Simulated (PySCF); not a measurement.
Species: CH8ClO2Si3 (doublet state).
Z-matrix (Å and degrees, GFN2-xTB geometry), rows numbered from 1:
```
Si
O   1  1.6279
C   2  1.3292  1  133.76
Si  3  1.8454  2  124.87  1     3.67
O   4  1.6303  3  106.54  2   178.59
Si  5  1.6051  4  161.24  3    50.45
Cl  6  2.0036  5  109.58  4   -24.61
H   1  1.4542  2   98.46  3  -174.77
H   1  1.4634  2  110.29  3    65.74
H   1  1.4636  2  110.79  3   -54.83
H   3  1.0849  2  112.29  1  -177.46
H   4  1.4668  3  114.78  2    65.28
H   4  1.4682  3  113.71  2   -64.48
H   6  1.4542  5  105.94  4  -142.45
H   6  1.4554  5  107.51  4    93.63
```

The hyperfine couplings belong to this conformer and change with its torsions.

As a line formula: `[CH](O[SiH3])[SiH2]O[SiH2]Cl` [radical].

Theory: UKS B3LYP, pcH-1 on C Cl H O Si, non-relativistic, mean-field spin-orbit, GIAO in PySCF. Geometry: GFN2-xTB, one conformer, isolated molecule. The geometry wasn't refined by DFT: couplings that depend on bond lengths, twists or pyramidal angles can differ widely from those at the functional's own minimum. The SCF solution wasn't tested for stability.

Q: What is the g tensor, term by term?

A: 
```csv
Δg (ppm),1,2,3
relativistic mass correction,-168,-168,-168
gauge correction,-7,38,28
orbital Zeeman/spin–orbit,18,1421,2144
total,-157,1291,2004
```

So g = 2.00216, 2.00361, 2.00432 and g_iso = 2.00337; the tensor is rhombic: the two nearest values differ by 33 % of g3 − g1. Axes: g2 points within 5° of the C3–Si4 bond and g3 points within 7° of the Si1–O2 bond.

Q: What effective moment and Curie constant follow for a powder?

A: With the mean of g² = 4.0135 and S(S+1) = 0.75: μ_eff = √(⟨g²⟩S(S+1)) = 1.735 μB and χT = 0.12505·⟨g²⟩·S(S+1) = 0.376 cm³ K/mol (cgs; spin-Hamiltonian part alone).

Q: How much does each term add to the isotropic shift?

A: The orbital-Zeeman/spin–orbit term 1194, the mass correction -168 and the gauge correction 20 ppm, for a total of 1046 ppm. The orbital-Zeeman/spin–orbit term is the largest in size. The mass correction is the same along every axis, so the anisotropy comes from the other two: their spans along these axes are 45 (gauge) and 2126 ppm (orbital Zeeman/spin–orbit).

Q: At 93.761 GHz, how far is the centre of the isotropic spectrum from where a free electron (g = 2.002319) resonates?

A: B = hν/(g μB) with μB/h = 13.99624 MHz/mT gives 3345.63 mT for the free electron and 3343.88 mT at g_iso, 1.75 mT lower.

Q: In a frozen sample, at which fields do the three g values resonate at 9.5, 34, 94 and 263 GHz (hyperfine left aside), and which band first spreads them over more than twice a line width of 0.3 mT?

A: 
| band | GHz | B(g3) mT | B(g2) mT | B(g1) mT | spread mT |
| --- | --- | --- | --- | --- | --- |
| X | 9.5 | 338.64 | 338.77 | 339.01 | 0.37 |
| Q | 34.0 | 1211.99 | 1212.42 | 1213.30 | 1.31 |
| W | 94.0 | 3350.80 | 3351.99 | 3354.42 | 3.62 |
| J | 263.0 | 9375.11 | 9378.45 | 9385.23 | 10.12 |

The spread grows in proportion to the frequency. Q band is the first where it exceeds 0.6 mT.

The largest Mulliken spin populations are on C3 (+0.86) and O2 (+0.11). C3 is the only atom above +0.15. The angles at C3 add up to 360.0°, so it is planar; its axial dipolar tensor and the negative coupling of its proton fit spin in a p orbital normal to that plane.

The HOMO–LUMO gaps are 4.53 eV among the α and 6.14 eV among the β orbitals.

Cost: the PySCF run behind this (15 atoms in its input) needed 2.4 min (wall time) on one thread of Arm Neoverse V1, with a peak memory of 1.1 GiB. The host was shared with other jobs, which can slow a run.
